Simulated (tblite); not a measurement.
Species: C₇H₁₄NOP.
SMILES with atom numbers: `[CH3:1][CH2:2][P@@:3](=[NH:4])([C:5]([CH3:6])=[O:7])[CH:8]1[CH2:9][CH2:10]1` (hydrogens: H11, H12, H13 on C1; H14, H15 on C2; H16 on N4; H17, H18, H19 on C6; H20 on C8; H21, H22 on C9; H23, H24 on C10)

The geometry is computed with GFN2-xTB (gas phase).

Question: List the bond lengths, angles and torsions at this level.

Answer: 
```json
{"bond": "C1–C2", "length (pm)": "152.2"}
{"bond": "C2–P3", "length (pm)": "186.2"}
{"bond": "P3=N4", "length (pm)": "155.7"}
{"bond": "P3–C5", "length (pm)": "186.0"}
{"bond": "C5–C6", "length (pm)": "148.6"}
{"bond": "C5=O7", "length (pm)": "120.4"}
{"bond": "P3–C8", "length (pm)": "184.0"}
{"bond": "C8–C9", "length (pm)": "150.0"}
{"bond": "C9–C10", "length (pm)": "149.0"}
{"bond": "C8–C10", "length (pm)": "150.1"}
{"bond": "C1–H11, C1–H12, C1–H13", "length (pm)": "108.9"}
{"bond": "C2–H14", "length (pm)": "109.1"}
{"bond": "C2–H15", "length (pm)": "109.5"}
{"bond": "N4–H16", "length (pm)": "100.9"}
{"bond": "C6–H17, C6–H18, C6–H19", "length (pm)": "108.8"}
{"bond": "C8–H20", "length (pm)": "108.2"}
{"bond": "C9–H21", "length (pm)": "108.2"}
{"bond": "C9–H22", "length (pm)": "107.9"}
{"bond": "C10–H23", "length (pm)": "108.0"}
{"bond": "C10–H24", "length (pm)": "108.2"}
```

Bonds in one row agree within 1 pm and their mean is given. A selection of angles:
```json
{"angle": "C1–C2–P3", "degrees": "110.5"}
{"angle": "C2–P3–N4", "degrees": "121.7"}
{"angle": "C2–P3–C5", "degrees": "101.7"}
{"angle": "C2–P3–C8", "degrees": "102.0"}
{"angle": "N4–P3–C5", "degrees": "107.0"}
{"angle": "N4–P3–C8", "degrees": "120.4"}
{"angle": "C5–P3–C8", "degrees": "100.7"}
{"angle": "P3–C5–C6", "degrees": "114.8"}
{"angle": "P3–C5–O7", "degrees": "119.0"}
{"angle": "C6–C5–O7", "degrees": "126.2"}
{"angle": "P3–C8–C9", "degrees": "114.9"}
{"angle": "P3–C8–C10", "degrees": "117.0"}
{"angle": "C9–C8–C10", "degrees": "59.5"}
{"angle": "C8–C9–C10", "degrees": "60.3"}
{"angle": "C8–C10–C9", "degrees": "60.2"}
{"angle": "H16–N4–P3", "degrees": "116.7"}
```

Torsions: C1–C2–P3–N4 68° (synclinal); C2–P3–C5–C6 -125° (anticlinal); C2–P3–C8–C9 166° (antiperiplanar); P3–C8–C9–C10 -108° (anticlinal); P3–C8–C10–C9 104° (anticlinal); H16–N4–P3–C2 -60° (synclinal).

Of the pairs four or more bonds apart, N4···H19 is among the closest relative to their van der Waals radii: 2.55 Å, 93 % of the sum of Bondi's values. The 5 C–C bonds span 1.486 Å (C5–C6, drawn single) to 1.522 Å (C1–C2, drawn single), a spread of 0.036 Å. The 3-membered ring C8–C9–C10 has internal angles of 59.5° to 60.3°. The C–P distances run from 1.840 Å (P3–C8, drawn single) to 1.862 Å (C2–P3, drawn single), a spread of 0.022 Å. P3 (phosphorus bonded to 3 C and N) is distorted tetrahedral (angles from 100.7° to 121.7°).

Point group: C1 (no symmetry element, even within 0.4 Å). Its GFN2-xTB frequencies are all real (lowest 20 cm⁻¹). The numbers are those of one conformer.

Wall time of the runs with 24 atoms in the input: GFN2-xTB geometry optimisation, 1.2 s; GFN2-xTB harmonic vibrations run, 1.3 s. They ran on one thread of Arm Neoverse V1. This isn't a like-for-like benchmark. The hosts were shared with other jobs.
